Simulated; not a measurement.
Values are calculated unless marked as measured or tabulated.
Task: Ionisation of U, [Rn] 5f3 6d1 7s2, to U+, [Rn] 5f3 7s2, under several functionals. Dirac Kohn-Sham, spin-unpolarised, spherical densities, finite nucleus; open shells fill j = l - 1/2 first; a radial shooting solver on a logarithmic mesh with Libxc functionals. The NIST Atomic Spectra Database gives 6.194 eV (measured). Rank these functionals by the error of their Delta-SCF ionisation energy: SOGGA; XLYP; B86b exchange with PBE correlation; BLYP; exchange-only PBE; LDA (Slater exchange, Perdew-Wang correlation).

Result: From best to worst: LDA (Slater exchange, Perdew-Wang correlation) 5.852 eV (-0.342); B86b exchange with PBE correlation 5.685 eV (-0.509); SOGGA 5.616 eV (-0.578); XLYP 5.526 eV (-0.668); BLYP 5.510 eV (-0.684); exchange-only PBE 4.857 eV (-1.337). Spin polarisation and multiplet splitting are left out, so open shells lie too high by an amount that depends on their filling.

Beside tabulated values, note that spin-unpolarised runs miss the spin-polarisation part of the exchange energy of open shells.

Cost: 12 timed runs behind this took 0.25 to 0.28 s of wall time each (median 0.27 s), on one thread of Arm Neoverse N1. The hosts were shared, so the times are rough.
